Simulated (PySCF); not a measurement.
A survey of ¹⁵N NMR shifts

Method: shieldings: GIAO PBE0/pcSseg-1, GFN2-xTB structure, in PySCF 2.14 (no solvent, rapidly exchanging positions averaged, single conformer, no relativistic terms).

Shieldings were converted by a linear fit to measured shifts: ¹⁵N: δ = -148.07 − 0.921σ (rms 6.3 ppm, 71 shifts vs CH3NO2, solution or neat liquid). A few per cent of atoms miss by over 2 rms, more outside the fitted compound classes.

(1) Give the ¹⁵N shifts of `C/N=C\[C@@H]1C=C[C@@H]1NC=O`, `C=Cn1ncc(OC)c1C`.

(2) Order these by ¹⁵N shift, lowest first.
A. N#C[SiH2]C[SiH2]Cl
B. CC(C)[P@](=N)(CO)C[SiH3]
C. CCCCNC

Results:

(1) 
```tsv
compound	environment	δ (ppm)
[CH3:1]/[N:2]=[CH:3]\[C@@H:4]1[CH:5]=[CH:6][C@@H:7]1[NH:8][CH:9]=[O:10]	N2: imine nitrogen	-27.2
[CH3:1]/[N:2]=[CH:3]\[C@@H:4]1[CH:5]=[CH:6][C@@H:7]1[NH:8][CH:9]=[O:10]	N8: amide-type nitrogen	-258.0
[CH2:1]=[CH:2][n:3]1[n:4][cH:5][c:6]([O:7][CH3:8])[c:9]1[CH3:10]	N4: pyridine-type nitrogen of an azole	-101.0
[CH2:1]=[CH:2][n:3]1[n:4][cH:5][c:6]([O:7][CH3:8])[c:9]1[CH3:10]	N3: pyrrole-type ring nitrogen	-172.9
```

(2) B (-369.4 ppm, nitrogen bonded to P, H), C (-348.1 ppm, amine nitrogen), A (-56.2 ppm, nitrile nitrogen).

Timing: 5 timed runs behind this (PBE0/pcSseg-1 NMR shielding; inputs of 12 to 25 atoms) took 14 to 50 s of wall time each (median 33 s), on one thread of various AMD EPYC, Arm Neoverse and Intel Xeon processors (where recorded). Some hosts were shared with other jobs, which can slow a run.
